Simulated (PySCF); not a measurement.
Excitations are Tamm–Dancoff values on a coarser integration grid. The basis has no diffuse functions, so Rydberg states are missing or too high.

C2H4BN (charge 0, multiplicity 1)

All values below come from CAM-B3LYP-D3(BJ)/def2-TZVP (PySCF). The structure is the four-membered ring B1C=CN1, puckered, with a short cross-ring B···C contact.

HOMO: -7.78 eV
dipole moment: 1.94 D
LUMO: 0.57 eV
HOMO–LUMO gap: 8.35 eV
S1 excitation (TDA): 4.48 eV
S1 oscillator strength: 0.028
brightest of the four lowest singlets (TDA): 7.10 eV
T1 excitation (TDA): 3.50 eV
S1–T1 gap (TDA): 0.98 eV
vertical ionisation energy (Delta-SCF): 8.80 eV
total energy: -158.1394 Ha
cost: around 70 core-seconds (rough)

```xyz
8

B     -0.5982     0.7572    -0.1698
C      0.9081     0.6175    -0.2922
C      0.5223    -0.6479    -0.0212
N     -0.8386    -0.6856    -0.4489
H     -1.3345     1.5202     0.3628
H      1.8408     1.1121    -0.0975
H      0.9828    -1.4580     0.5384
H     -1.4826    -1.2156     0.1283
```
Charge 0, spin multiplicity 1.
